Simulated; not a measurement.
Computed with an electronic-structure code on PBE0-D4/def2-TZVP structures; ΔE is electronic, products minus reactants. CCSD(T)/CBS is the MP2 limit (def2-TZVPP, def2-QZVPP) plus CCSD(T) − MP2 in def2-TZVPP, frozen cores. Functionals use def2-TZVPP. Elements past krypton have def2 core potentials. For Sb outer-core shells are correlated without core-valence functions, which leaves a few kJ/mol of doubt a bond. One conformer a species, not always the lowest.

Consider the substitution at a C–C bond: `CC(C)(N)CN` + `[CH3][SbH][SH]` → `C[S][SbH][CH3]` + `CC(N)CN`.

`CC(C)(N)CN`:

Z-matrix (Å, degrees):
```
C
C 1 1.520
H 1 1.094 2 110.7
H 1 1.093 2 110.9 3 119.5
H 1 1.091 2 110.9 3 -119.6
C 2 1.526 1 109.9 3 -59.1
N 2 1.464 1 107.8 3 64.0
C 2 1.539 1 110.9 3 -179.4
H 6 1.094 2 111.6 1 -59.9
H 6 1.094 2 110.7 1 -179.9
H 6 1.094 2 110.8 1 60.4
H 7 1.014 2 110.1 1 -170.5
H 7 1.013 2 110.5 1 -52.7
N 8 1.446 2 116.5 1 -59.9
H 8 1.098 2 107.4 1 178.5
H 8 1.094 2 109.0 1 64.0
H 14 1.015 8 108.5 2 -43.6
H 14 1.012 8 110.7 2 73.4
```

`[CH3][SbH][SH]`:

Cartesian coordinates in Å:
```
C 0.132 -1.146 -0.121
Sb -0.126 0.686 -1.228
S -1.384 1.894 0.463
H -0.831 -1.652 -0.062
H 0.501 -0.940 0.882
H 0.844 -1.782 -0.651
H 1.406 1.297 -0.761
H -0.541 1.643 1.478
```

`C[S][SbH][CH3]`:

```xyz
11

C    -0.723   -1.338   -1.775
S    -0.071    0.329   -1.480
Sb    1.273   -0.083    0.488
C     0.099    1.078    1.876
H    -1.392   -1.658   -0.976
H     0.079   -2.064   -1.899
H    -1.293   -1.285   -2.704
H     2.323    1.221    0.135
H     0.690    1.275    2.773
H    -0.788    0.507    2.149
H    -0.198    2.018    1.414
```

`CC(N)CN`:

Cartesian coordinates in Å:
```
C 0.178 -1.415 0.440
C 0.495 -0.189 -0.394
N 1.354 0.704 0.376
C -0.764 0.586 -0.794
N -1.563 1.111 0.295
H -0.494 -2.089 -0.098
H -0.293 -1.130 1.384
H 1.088 -1.974 0.678
H 0.971 -0.528 -1.329
H 1.720 1.443 -0.212
H 2.148 0.204 0.756
H -0.456 1.427 -1.429
H -1.394 -0.052 -1.421
H -2.048 0.363 0.773
H -0.943 1.539 0.975
```

```json
{"level": "PBE-D4", "ΔE (kJ/mol)": "19.3"}
{"level": "ωB97M-V", "ΔE (kJ/mol)": "27.6"}
{"level": "B2PLYP", "ΔE (kJ/mol)": "21.1"}
{"level": "HF/def2-TZVPP", "ΔE (kJ/mol)": "20.8"}
{"level": "SCS-MP2/def2-TZVPP", "ΔE (kJ/mol)": "26.0"}
{"level": "HF/def2-QZVPP", "ΔE (kJ/mol)": "20.4"}
{"level": "SCS-MP2/def2-QZVPP", "ΔE (kJ/mol)": "24.0"}
{"level": "CCSD/CBS(def2)", "ΔE (kJ/mol)": "25.6"}
```

(1) What does CCSD(T)/CBS give? (An estimate is asked.)

Largest T1 diagnostic among the species: 0.012.

Answers

(1) The program gave: +25.9 kJ/mol. The listed levels differ from it by -6.6, 1.7, -4.8, -5.1, 0.1, -5.5, -1.9, -0.3 kJ/mol.

From PBE to PBE0 (25 % exact exchange), in def2-TZVPP and without D4, ΔE moves by +3.2 kJ/mol. The D4 term adds +3.8 kJ/mol with B3LYP and +2.2 kJ/mol with PBE0; it sums over pairs of atoms, weighted by their polarisabilities, and B3LYP, whose exchange is more repulsive, gets the larger term. In def2-TZVPP, CCSD(T) changes the Hartree–Fock value by +8.4 kJ/mol (the triples alone add +0.3 kJ/mol) and MP2 changes it by +7.4 kJ/mol.

B3LYP here is the variant with VWN-RPA as its local correlation; programs differ in this.

CCSD(T)/CBS has its own doubt, a few kJ/mol and more with outer-core shells, so smaller differences from it don't rank the levels.

Wall-clock times of runs on species here (8 to 18 atoms): PBE-D4/def2-TZVPP single point (4 runs), 1.6 to 24 s each on 2 to 4 threads, plus one NVIDIA H100 GPU for one of the runs; PBE0-D4/def2-TZVPP single point (4 runs), 1.8 to 22 s each on 2 to 4 threads, plus one NVIDIA H100 GPU for one of the runs; wB97M-V/def2-TZVPP single point (4 runs), 6 to 25 s each on 2 to 4 threads, plus one NVIDIA H100 GPU for one of the runs; MP2/def2-QZVPP single point (4 runs), 18 to 31 s each on 2 to 4 threads, plus one NVIDIA H100 GPU for one of the runs; PBE0-D4/def2-TZVP vibrational analysis (2 runs), 2 to 2.2 min each on 2 to 4 threads; CCSD(T)/def2-TZVPP single point (4 runs), 28 s to 2.8 min each on 2 to 4 threads, plus one NVIDIA H100 GPU for one of the runs. They ran on various AMD EPYC, Arm Neoverse and Intel Xeon processors. The hosts and some GPUs were shared with other jobs. The program was a development build.
